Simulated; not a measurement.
Results of a calculation; reference values are marked as such.
All-electron atom: Rh III in [Kr] 4d7 (the NIST ground configuration). Level of theory: Dirac Kohn-Sham, BLYP, spin-unpolarised, spherical densities, point nucleus; open shells are shared between the two j in proportion to 2j + 1 (a radial shooting solver on a logarithmic mesh with Libxc functionals).

Unscreened Slater integrals over Kohn-Sham orbitals (cm^-1). Large and small components are both included.

integral          value
F0(4d5/2,4d5/2)  136840
F2(4d5/2,4d5/2)   67802
F4(4d5/2,4d5/2)   44122
F0(4d5/2,4d3/2)  137610
F2(4d5/2,4d3/2)   68187
G2(4d5/2,4d3/2)   68158
G4(4d5/2,4d3/2)   44363
F0(4d5/2,4p3/2)  155050
F2(4d5/2,4p3/2)   75588
G1(4d5/2,4p3/2)   94626
G3(4d5/2,4p3/2)   57630
F0(4d5/2,4p1/2)  156590
G3(4d5/2,4p1/2)   57002
F0(4d3/2,4d3/2)  138390
F2(4d3/2,4d3/2)   68590
F0(4d3/2,4p3/2)  156170
F2(4d3/2,4p3/2)   76419
G1(4d3/2,4p3/2)   95929
G3(4d3/2,4p3/2)   58447
F0(4d3/2,4p1/2)  157740
G1(4d3/2,4p1/2)   95101
F0(4p3/2,4p3/2)  182290
F2(4p3/2,4p3/2)   95513
F0(4p3/2,4p1/2)  184830
G2(4p3/2,4p1/2)   96603
F0(4p1/2,4p1/2)  187500

Run time: the calculation behind this took 0.16 s of wall time on one thread of Arm Neoverse N1. The host was shared, so the time is rough.
